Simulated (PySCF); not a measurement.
Si(H)2(OMe)(SeH) (CH₆OSeSi), SMILES CO[SiH2][SeH]. Atoms are numbered in the order given.

```xyz
10

Si    -0.6818     0.2496    -0.9204
Se     1.2086     0.5161     0.3691
O     -1.9190    -0.5160    -0.1204
C     -1.8359    -1.7954     0.4672
H     -1.1773     1.6082    -1.2368
H     -0.2899    -0.5155    -2.1388
H      1.7607    -0.7941    -0.0265
H     -1.0401    -1.8380     1.2331
H     -2.7975    -2.0211     0.9527
H     -1.6363    -2.5816    -0.2855
```

Geometry optimised at B3LYP-D3(BJ)/def2-SVP. This is a generated structure with no PubChem entry under its InChIKey; it may be hypothetical. One conformer was computed; it need not be the lowest.

These are PySCF with HF/def2-TZVP values and carry that method's errors.

ESP charges are fitted to the potential on shells at 1.4 to 2.0 van der Waals radii. Atomic charges (e):

| atom | ESP fit | Löwdin | Mulliken | meta-Löwdin |
|---|---|---|---|---|
| Si1 | 0.42 | 0.05 | 0.57 | 0.94 |
| Se2 | -0.27 | 0.06 | -0.33 | -0.25 |
| O3 | -0.31 | -0.01 | -0.50 | -0.70 |
| C4 | -0.13 | -0.33 | -0.11 | -0.03 |
| H5 | -0.04 | -0.05 | -0.04 | -0.13 |
| H6 | -0.09 | -0.06 | -0.05 | -0.15 |
| H7 | 0.14 | 0.03 | 0.11 | 0.04 |
| H8 | 0.07 | 0.10 | 0.11 | 0.09 |
| H9 | 0.10 | 0.10 | 0.12 | 0.11 |
| H10 | 0.10 | 0.10 | 0.10 | 0.08 |

Computed Mayer and Wiberg (Löwdin basis) orders of the bonds:
| bond | Mayer | Wiberg |
|---|---|---|
| Si1–Se2 | 1.08 | 1.53 |
| Si1–O3 | 1.08 | 1.53 |
| O3–C4 | 0.89 | 1.50 |
| Si1–H5 | 0.97 | 0.95 |
| Si1–H6 | 0.96 | 0.94 |
| Se2–H7 | 0.96 | 1.02 |
| C4–H8 | 0.98 | 0.94 |
| C4–H9 | 0.99 | 0.94 |
| C4–H10 | 0.99 | 0.95 |
